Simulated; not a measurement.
`C[Se][SiH2]F` + `B[Se]C` → `C[Se][SiH2][Se]C` + `BF`  (redistribution)

Calculated with an electronic-structure code (gas phase, PBE0-D4/def2-TZVP geometries, no zero-point term in ΔE). CBS: MP2 limit from def2 TZ/QZ plus the TZ coupled-cluster correction, frozen cores. This one scheme is used for every species. For Se outer-core shells are correlated without core-valence functions, which leaves a few kJ/mol of doubt a bond. Scalar relativity is left out up to krypton. Each species was taken in one conformer, which may not be the lowest.

| species | CCSD(T)/CBS(def2) energy (Eh) |
| --- | --- |
| `C[Se][SiH2]F` | -2830.72029 |
| `B[Se]C` | -2466.56684 |
| `C[Se][SiH2][Se]C` | -5171.46010 |
| `BF` | -125.82039 |

Problem. Work out ΔE.

Solution. ΔE = (-5171.46010) + (-125.82039) − (-2830.72029) − (-2466.56684) = 0.00664 Eh = +17.4 kJ/mol.

Largest T1 diagnostic among the species: 0.013.

The D4 term adds −9.4 kJ/mol with B3LYP and −5.5 kJ/mol with PBE0; it sums over pairs of atoms, weighted by their polarisabilities, and B3LYP, whose exchange is more repulsive, gets the larger term.

B3LYP here is the variant with VWN-RPA as its local correlation; programs differ in this.

Wall times of runs on species here: PBE0-D4/def2-TZVP vibrational analysis (3 runs), 2.1 s to 3.3 min each. They ran on 2 to 4 threads of Arm Neoverse V1 (where recorded). Some shared hosts; development build.
